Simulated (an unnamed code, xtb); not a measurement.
One start relaxed at several levels (xtb for GFN2-xTB, else the unnamed code in def2-SVP; the unnamed code runs restricted): Si2Br6, start arrangement: two monomers face to face.

```xyz
8

Si    -0.4975    -1.0546    -1.1101
Si     0.4975     1.0546     1.1101
Br    -0.6194     0.6448    -2.6700
Br    -2.3362    -1.5597     0.1938
Br     1.4631    -2.2490    -0.8541
Br    -1.4631     2.2490     0.8541
Br     0.6194    -0.6448     2.6700
Br     2.3362     1.5597    -0.1938
```
Charge 0, spin multiplicity 1.

Bonds are judged by distance (1.2 times the sum of covalent radii, 1.32 for bridging hydrogen, 1.5 where pieces are held stiffly; atoms across a flat four-ring of two O, N, S or halogen bridges, and doubly bridged s-block atoms, are not joined).

```json
[
 {"level": "GFN2-xTB", "first stationary point": "very flat minimum (lowest mode 6 cm⁻¹; its symmetry is not resolved)", "lowering from it (kcal/mol)": "0.0", "final structure": "three-dimensional, 7 bonds (6 Br with 1 neighbour, 2 Si with 4 neighbours) Br[Si](Br)(Br)[Si](Br)(Br)Br", "point group": "D3d", "Br–Si bonds (Å)": "2.222", "Si–Si bonds (Å)": "2.318", "lowest mode (cm⁻¹)": "6", "rough cost (core-s, shared machine)": "-"},
 {"level": "PBE", "first stationary point": "very flat minimum (lowest mode 14 cm⁻¹; its symmetry is not resolved)", "lowering from it (kcal/mol)": "0.0", "final structure": "three-dimensional, 7 bonds (6 Br with 1 neighbour, 2 Si with 4 neighbours) Br[Si](Br)(Br)[Si](Br)(Br)Br", "point group": "D3d", "Br–Si bonds (Å)": "2.232", "Si–Si bonds (Å)": "2.361", "lowest mode (cm⁻¹)": "14", "rough cost (core-s, shared machine)": "400"},
 {"level": "PBE0", "first stationary point": "very flat minimum (lowest mode 14 cm⁻¹; its symmetry is not resolved)", "lowering from it (kcal/mol)": "0.0", "final structure": "three-dimensional, 7 bonds (6 Br with 1 neighbour, 2 Si with 4 neighbours) Br[Si](Br)(Br)[Si](Br)(Br)Br", "point group": "D3d", "Br–Si bonds (Å)": "…", "Si–Si bonds (Å)": "…", "lowest mode (cm⁻¹)": "14", "rough cost (core-s, shared machine)": "1000"}
]
```

### Question
Estimate the withheld PBE0 entries.

### Answer

- PBE0, Br–Si bonds (Å): 2.212
- PBE0, Si–Si bonds (Å): 2.344
